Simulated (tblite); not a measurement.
C₄H₁₂BNSi₂.
Numbering: `[CH3:1][C:2]#[C:3][BH:4][NH:5][Si@H:6]([CH3:7])[SiH3:8]` (hydrogens: H9, H10, H11 on C1; H12 on B4; H13 on N5; H14 on Si6; H15, H16, H17 on C7; H18, H19, H20 on Si8)

Computed with GFN2-xTB (tblite), gas phase: L-BFGS steps from a force-field or distance-geometry start until the largest atomic force falls under 0.01 eV/Å.

Step 16: E = -606.0759 eV
```
atom  x, y, z in Å  |  force x, y, z in eV/Å
C1      4.6582   -1.0850   -0.2809    0.047  -0.069   0.052
C2      3.2341   -0.9278   -0.4729    0.017   0.096  -0.062
C3      2.0603   -0.7462   -0.6847    0.094   0.014   0.012
B4      0.6185   -0.5083   -1.0556    0.006  -0.070  -0.041
N5     -0.1869    0.3865   -0.3445   -0.017   0.104  -0.017
Si6    -1.9003    0.6503   -0.5931    0.061   0.254   0.039
C7     -2.3679    2.4126   -0.0077   -0.005  -0.041   0.048
Si8    -2.8678   -1.0600    0.6144   -0.123  -0.164   0.088
H9      5.1452   -1.2126   -1.2461    0.031  -0.033  -0.063
H10     5.0754   -0.2055    0.2048    0.017   0.082   0.063
H11     4.8728   -1.9572    0.3358   -0.042  -0.033   0.014
H12     0.1570   -1.0667   -1.9796   -0.043  -0.017   0.000
H13     0.2355    0.8518    0.4459    0.016   0.042  -0.019
H14    -2.0679    0.6541   -2.0515   -0.086  -0.035  -0.096
H15    -3.4267    2.5858   -0.2013    0.137  -0.017   0.051
H16    -1.8137    3.2061   -0.5092   -0.018  -0.156   0.010
H17    -2.2090    2.5340    1.0632   -0.032  -0.007  -0.065
H18    -4.1651   -0.7573    1.2271   -0.067   0.040  -0.052
H19    -3.0386   -2.2964   -0.1558   -0.047   0.021  -0.031
H20    -2.0183   -1.4472    1.7467    0.054  -0.011   0.069
```

Step 17: E = -606.0814 eV
```
atom  x, y, z in Å  |  force x, y, z in eV/Å
C1      4.6632   -1.0852   -0.2790   -0.011  -0.027   0.023
C2      3.2380   -0.9232   -0.4741    0.024   0.089  -0.059
C3      2.0636   -0.7461   -0.6885    0.045   0.041  -0.002
B4      0.6192   -0.5050   -1.0611    0.038  -0.068  -0.009
N5     -0.1829    0.3995   -0.3540   -0.019  -0.016  -0.075
Si6    -1.8995    0.6528   -0.5895    0.030   0.142   0.000
C7     -2.3689    2.4105   -0.0035    0.021  -0.047   0.028
Si8    -2.8741   -1.0620    0.6165   -0.038  -0.069   0.053
H9      5.1482   -1.2130   -1.2471    0.024  -0.036   0.005
H10     5.0817   -0.2043    0.2076    0.000   0.015   0.036
H11     4.8685   -1.9599    0.3387   -0.020   0.000  -0.011
H12     0.1557   -1.0741   -1.9809   -0.025   0.031   0.047
H13     0.2363    0.8581    0.4403    0.060   0.074   0.011
H14    -2.0671    0.6579   -2.0502   -0.091  -0.038  -0.059
H15    -3.4252    2.5872   -0.1984    0.092  -0.008   0.040
H16    -1.8086    3.1933   -0.5118   -0.013  -0.088   0.009
H17    -2.2090    2.5367    1.0651   -0.021  -0.002  -0.023
H18    -4.1704   -0.7657    1.2255   -0.123   0.071  -0.021
H19    -3.0479   -2.2960   -0.1477   -0.047  -0.049  -0.091
H20    -2.0259   -1.4508    1.7471    0.073  -0.013   0.095
```

Step 18: E = -606.0845 eV
```
atom  x, y, z in Å  |  force x, y, z in eV/Å
C1      4.6656   -1.0856   -0.2777   -0.024   0.018  -0.005
C2      3.2406   -0.9192   -0.4757    0.050   0.069  -0.045
C3      2.0660   -0.7448   -0.6905   -0.008   0.054  -0.016
B4      0.6202   -0.5046   -1.0638    0.040  -0.045   0.012
N5     -0.1815    0.4048   -0.3598    0.050  -0.014  -0.002
Si6    -1.8986    0.6568   -0.5877   -0.012  -0.011  -0.036
C7     -2.3688    2.4089   -0.0010    0.037  -0.033   0.016
Si8    -2.8782   -1.0647    0.6186    0.020   0.004   0.028
H9      5.1498   -1.2140   -1.2475    0.020  -0.033   0.049
H10     5.0845   -0.2035    0.2097   -0.007  -0.032   0.016
H11     4.8663   -1.9614    0.3400   -0.013   0.010  -0.016
H12     0.1547   -1.0772   -1.9810   -0.016   0.039   0.058
H13     0.2383    0.8630    0.4373    0.031   0.034  -0.065
H14    -2.0681    0.6592   -2.0510   -0.090  -0.034  -0.014
H15    -3.4226    2.5877   -0.1963    0.027  -0.002   0.023
H16    -1.8067    3.1858   -0.5127    0.011  -0.027  -0.004
H17    -2.2094    2.5380    1.0655   -0.005   0.002   0.033
H18    -4.1754   -0.7685    1.2246   -0.126   0.075  -0.012
H19    -3.0535   -2.2971   -0.1454   -0.044  -0.065  -0.103
H20    -2.0284   -1.4529    1.7493    0.059  -0.010   0.083
```

**Question.** Estimate the geometry and energy of step 19. (The exact step hangs on the optimiser's Hessian estimate; all steps are aligned on step 18, rigid shifts and turns removed.)

**Answer.** E = -606.0869 eV, largest force 0.149 eV/Å
```
atom  x, y, z in Å  |  force x, y, z in eV/Å
C1      4.6669   -1.0855   -0.2768   -0.017   0.043  -0.021
C2      3.2428   -0.9150   -0.4779    0.049   0.050  -0.032
C3      2.0678   -0.7433   -0.6921   -0.024   0.054  -0.022
B4      0.6213   -0.5053   -1.0648    0.027  -0.002   0.031
N5     -0.1792    0.4089   -0.3640    0.049  -0.033   0.007
Si6    -1.8976    0.6597   -0.5872   -0.023  -0.140  -0.047
C7     -2.3683    2.4071    0.0012    0.041  -0.013   0.009
Si8    -2.8806   -1.0665    0.6207    0.036   0.030   0.013
H9      5.1516   -1.2152   -1.2468    0.021  -0.028   0.065
H10     5.0864   -0.2035    0.2114   -0.008  -0.053   0.005
H11     4.8642   -1.9622    0.3406   -0.014   0.014  -0.014
H12     0.1534   -1.0784   -1.9797   -0.014   0.029   0.050
H13     0.2397    0.8664    0.4343    0.034   0.031  -0.079
H14    -2.0713    0.6589   -2.0518   -0.084  -0.029   0.016
H15    -3.4201    2.5879   -0.1943   -0.020   0.000   0.010
H16    -1.8050    3.1793   -0.5135    0.032   0.022  -0.012
H17    -2.2098    2.5388    1.0662    0.011   0.003   0.069
H18    -4.1812   -0.7684    1.2232   -0.090   0.067  -0.020
H19    -3.0579   -2.2985   -0.1463   -0.036  -0.042  -0.084
H20    -2.0284   -1.4543    1.7524    0.030  -0.003   0.055
```

The energy changes by -0.0025 eV. The first-order estimate −F·Δx gives -0.0033 eV and the mean of the old and new forces, exact on a quadratic surface, -0.0025 eV. The step makes an angle of 53° with the force vector and moves no atom by more than 0.007 Å.

What follows is the cost of the whole relaxation. On one thread, Arm Neoverse N1 (aarch64), shared host with 64 logical CPUs at a one-minute load of 54, this took 2.3 s wall.
